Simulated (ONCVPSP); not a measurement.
**Logarithmic derivatives: magnesium (Mg), ONCV**

```json
{
 "Element": "magnesium",
 "Generator": "ONCVPSP 4.0.1",
 "Type": "optimised norm-conserving Vanderbilt (ONCV)",
 "Functional": "LDA (Perdew-Wang 92)",
 "Relativity": "scalar-relativistic",
 "Frozen core": "[He]",
 "Valence charge": "10",
 "Reference configuration": "2s2 2p6 3s1.5 3p0.5",
 "Partial waves": "2s+3s: rc 0.95 bohr, ncon 5, nbas 8, qcut 11.5 1/bohr, 2 projectors; 2p+3p: rc 1.00 bohr, ncon 5, nbas 9, qcut 17.3 1/bohr, 3 projectors, debl 2.7 Ha; d scattering state at 0.19 Ha: rc 0.90 bohr, ncon 4, nbas 8, qcut 9.1 1/bohr, 2 projectors, debl 2.1 Ha",
 "Local potential": "polynomial inside 0.75 bohr (lpopt 5, dvloc0 6 Ha)",
 "Core correction": "Teter function, fcfact 5.5, rcfact 1"
}
```

The phase is arctan(r·R′/R) of the radial function R(r), unwrapped; energies in Ha, scanned from -4 to 5 Ha. A pole is an energy at which the radial function vanishes at the test radius. The pseudo phase is shifted by a multiple of π to meet the all-electron one at the reference energy, and phase errors are pseudo minus all-electron; the curves can meet again beyond the range given. Levels narrower than the energy grid can be missing from the lists of poles.

| channel | radius (bohr) | reference energy (Ha) | poles, all-electron | poles, pseudo | unbroken range about the reference energy with phases within 0.05 rad | phase error 1 Ha above the reference energy (rad) |
| --- | --- | --- | --- | --- | --- | --- |
| s | 0.96 | -0.19 | -0.89 | -0.89 | the whole range | +0.000 |
| p | 1.02 | -0.07 | -0.46 | -0.46 | the whole range | -0.000 |
| d | 0.91 | 0.19 | none | none | the whole range | +0.000 |

Phases in the p channel:

| E (Ha) | all-electron | pseudo |
| --- | --- | --- |
| -3.98 | 0.669 | 0.669 |
| -3.74 | 0.553 | 0.553 |
| -3.50 | 0.403 | 0.403 |
| -3.26 | 0.210 | 0.210 |
| -3.02 | -0.029 | -0.029 |
| -2.78 | -0.299 | -0.298 |
| -2.54 | -0.566 | -0.566 |
| -2.30 | -0.801 | -0.801 |
| -2.06 | -0.991 | -0.991 |
| -1.82 | -1.139 | -1.139 |
| -1.58 | -1.255 | -1.255 |
| -1.34 | -1.347 | -1.347 |
| -1.10 | -1.422 | -1.422 |
| -0.86 | -1.484 | -1.484 |
| -0.62 | -1.538 | -1.538 |
| -0.38 | -1.585 | -1.585 |
| -0.14 | -1.627 | -1.627 |
| 0.10 | -1.666 | -1.666 |
| 0.34 | -1.703 | -1.703 |
| 0.58 | -1.738 | -1.738 |
| 0.82 | -1.773 | -1.773 |
| 1.06 | -1.808 | -1.808 |
| 1.30 | -1.844 | -1.844 |
| 1.54 | -1.882 | -1.882 |
| 1.78 | -1.921 | -1.921 |
| 2.02 | -1.964 | -1.964 |
| 2.26 | -2.011 | -2.011 |
| 2.50 | -2.064 | -2.064 |
| 2.74 | -2.123 | -2.123 |
| 2.98 | -2.192 | -2.192 |
| 3.22 | -2.271 | -2.271 |
| 3.46 | -2.364 | -2.364 |
| 3.70 | -2.473 | -2.473 |
| 3.94 | -2.602 | -2.602 |
| 4.18 | -2.750 | -2.750 |
| 4.42 | -2.918 | -2.918 |
| 4.66 | -3.098 | -3.098 |
| 4.90 | -3.281 | -3.281 |

Run time: the ONCVPSP run behind this took 5.3 s on one thread (processor not recorded). Launch command: `oncvpsp.x < Mg.dat > Mg.out`.
